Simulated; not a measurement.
The nuclear charge of the curium ion Cm+ is varied continuously with 95 electrons held in [Rn] 5f7 7s2. All-electron calculation, non-relativistic Kohn-Sham, PBE, spin-unpolarised, spherical densities, point nucleus; relativity is left out, which matters for an element this heavy. Program: a radial shooting solver on a logarithmic mesh with Libxc functionals. By the Hellmann-Feynman theorem dE/dZ = E(electron-nucleus)/Z, the electronic potential at the nucleus.

| Z | E (hartree) | E(electron-nucleus)/Z (hartree) | HOMO | e(HOMO) (eV) | <r> HOMO (bohr) |
|---|---|---|---|---|---|
| 95 | -27700.0638 | -691.823 | 7s | -3.238 | 4.793 |
| 95.2 | -27838.6194 | -693.734 | 7s | -4.297 | 4.582 |
| 95.4 | -27977.5570 | -695.642 | 7s | -5.422 | 4.401 |
| 95.6 | -28116.8759 | -697.547 | 7s | -6.609 | 4.244 |
| 95.8 | -28256.5758 | -699.451 | 7s | -7.853 | 4.105 |
| 96 | -28396.6561 | -701.353 | 7s | -9.151 | 3.981 |
| 96.2 | -28537.1167 | -703.253 | 7s | -10.500 | 3.869 |
| 96.4 | -28677.9571 | -705.151 | 7s | -11.898 | 3.767 |
| 96.6 | -28819.1770 | -707.048 | 7s | -13.342 | 3.673 |
| 96.8 | -28960.7762 | -708.944 | 7s | -14.831 | 3.587 |
| 97 | -29102.7543 | -710.838 | 7s | -16.364 | 3.508 |

The central difference of E at Z = 96 is -701.352 hartree, to compare with the third column; the second derivative is -9.5 hartree.

Timing: 11 timed runs behind this needed 0.19 to 0.24 s of wall time each (median 0.2 s), on one thread (processor not recorded).
